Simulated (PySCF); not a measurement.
Species: C₅H₁₁BCl₂Ge.
Structure used (PBE0-D3(BJ)/def2-SVP), in Å, numbered top down from 1:
```
atom  x, y, z in Å
Cl1    3.0206    0.8003    3.2633
B2     3.8855    0.5965    1.7455
Cl3    5.6298    0.7271    1.7953
Ge4    2.8338    0.2164    0.0063
C5     1.7652   -1.4285    0.2006
C6     0.5132   -1.1774    1.0420
C7    -0.3710   -0.0368    0.5358
C8     0.2488    1.3572    0.6426
C9     1.4482    1.5885   -0.2775
H10    3.7914    0.1215   -1.2010
H11    2.3764   -2.2384    0.6281
H12    1.4844   -1.7492   -0.8173
H13    0.8050   -0.9631    2.0854
H14   -0.0873   -2.1027    1.0833
H15   -1.3154   -0.0459    1.1039
H16   -0.6501   -0.2318   -0.5167
H17    0.5479    1.5322    1.6912
H18   -0.5275    2.1106    0.4232
H19    1.1393    1.5184   -1.3346
H20    1.8683    2.5966   -0.1381
```

All values: PBE0/pcSseg-1 (PySCF, non-relativistic), on one gas-phase PBE0-D3(BJ)/def2-SVP geometry that isn't relaxed in the solvent. The solvent is an IEF-PCM continuum (cavity from Bondi-type radii × 1.2). The model holds no explicit solvent molecules, cavitation or dispersion. Spin–orbit coupling is left out although an atom past zinc is present.

Gas phase at PBE0/pcSseg-1: HOMO -7.74 eV, LUMO -1.98 eV, dipole 1.51 D.

Task: What does the continuum do to the energy, the frontier levels and the dipole at PBE0/pcSseg-1 in chloroform and acetonitrile?

Result: 
```json
{"solvent": "chloroform", "ε": "4.711", "E(solvent) − E(gas) (kcal/mol)": "-0.99", "polarisation term (kcal/mol)": "-1.07", "distortion of the solute (kcal/mol)": "0.08", "HOMO (eV)": "-7.57", "LUMO (eV)": "-1.90", "dipole (D)": "1.82"}
{"solvent": "acetonitrile", "ε": "35.69", "E(solvent) − E(gas) (kcal/mol)": "-1.38", "polarisation term (kcal/mol)": "-1.53", "distortion of the solute (kcal/mol)": "0.15", "HOMO (eV)": "-7.53", "LUMO (eV)": "-1.88", "dipole (D)": "1.93"}
```

The first energy column is the sum of the next two and covers electrostatics alone. From chloroform to acetonitrile the lowering changes by a factor 1.39, Onsager's factor (ε − 1)/(2ε + 1) by 1.35 and ε itself by 7.6.

Task: Which radius a makes the point-dipole formula ΔE = −[(ε − 1)/(2ε + 1)]·μ²/a³ give the value in acetonitrile, with the gas-phase dipole?

Result: μ = 0.593 au and |ΔE| = 0.00221 Eh give a = 2.25 Å; the farthest nucleus lies 4.41 Å from the centroid of the nuclei, so such a sphere wouldn't even hold the nuclei. The formula assumes a rigid point dipole at the centre of a sphere.

Task: Give the dipole vector in the frame of the coordinates (D, pointing from negative to positive charge), gas and acetonitrile.

Result: Gas (-1.27, -0.25, -0.77), solvent (-1.62, -0.33, -1.00). Its length changes by +28 % and its direction by less than 1°.

Task: Which IAO charges (PBE0/pcSseg-1) respond most in acetonitrile (means over atoms taken as equivalent)?

Result: 
```
  atoms                       environment  gas (e)  solvent (e)  change
Cl1/Cl3              chlorine bonded to B   -0.035       -0.045  -0.010
     B2            three-coordinate boron   -0.084       -0.075  +0.009
    H10                     Ge–H hydrogen   -0.087       -0.094  -0.007
    Ge4  germanium bonded to B, 2 C and H   +0.617       +0.622  +0.005
H12/H19                methylene hydrogen   +0.139       +0.143  +0.004
H11/H20                methylene hydrogen   +0.142       +0.145  +0.003
    H16                methylene hydrogen   +0.119       +0.122  +0.003
     C7                   ring CH2 carbon   -0.251       -0.253  -0.002
```

Task: How do the nuclear quadrupole coupling constants eQVzz/h respond in acetonitrile?

Result: 
| nucleus | Q (barn) | gas (MHz) | solvent (MHz) | η gas | η solvent |
| --- | --- | --- | --- | --- | --- |
| 35Cl at Cl1 | -0.0817 | -39.77 | -39.73 | 0.72 | 0.69 |
| 11B at B2 | 0.04059 | 3.41 | 3.44 | 0.61 | 0.63 |
| 35Cl at Cl3 | -0.0817 | -39.74 | -39.40 | 0.76 | 0.72 |
| 73Ge at Ge4 | -0.196 | -5.24 | -8.30 | 0.62 | 0.05 |

Timing: 3 timed runs behind this (PBE0/pcSseg-1 NMR shielding; inputs of 20 atoms) took 58 to 77 s of wall time each, on one thread of Arm Neoverse V1. The hosts were shared, so the times are rough.
